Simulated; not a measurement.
Problem. The table gives one normalised radial function P(r) = r R(r) of Lr+ in [Rn] 5f14 7s2 (r in bohr). All-electron calculation, scalar-relativistic Kohn-Sham, r2SCAN, spin-polarised, spherical densities, finite nucleus; meta-GGA in the generalised Kohn-Sham scheme; Fermi nuclear charge, rms radius 5.95 fm (estimated from 0.836 A^(1/3) + 0.57 fm). Program: a radial shooting solver on a logarithmic mesh with Libxc functionals.

r,P
0.001473,0.0394
0.002362,0.0471
0.003817,0.0510
0.00612,0.0445
0.009811,0.0198
0.01573,-0.0255
0.02542,-0.0699
0.04075,-0.0508
0.06533,0.0570
0.1047,0.0878
0.1693,-0.1004
0.2714,-0.0517
0.4351,0.1992
0.6975,-0.1371
1.127,-0.2393
1.807,0.3442
2.897,0.6476
4.645,0.3499
7.506,0.0512

Which n and l does it have? It may be an empty orbital.

Solution. n = 7, l = 0: the number of nodes gives n - l - 1 = 6, the rise at small r (about r^(l+1), flatter next to the nucleus through relativity) gives l, and the extent must fit the shell. The curve is that of 7s. 7s: eigenvalue -11.528 eV, 6 radial nodes at r = 0.0123, 0.0523, 0.135, 0.293, 0.610, 1.40 bohr, <r> = 3.21 bohr, 90 % of the charge inside 4.64 bohr.

The run behind this took 0.44 s of wall time on one thread (processor not recorded).
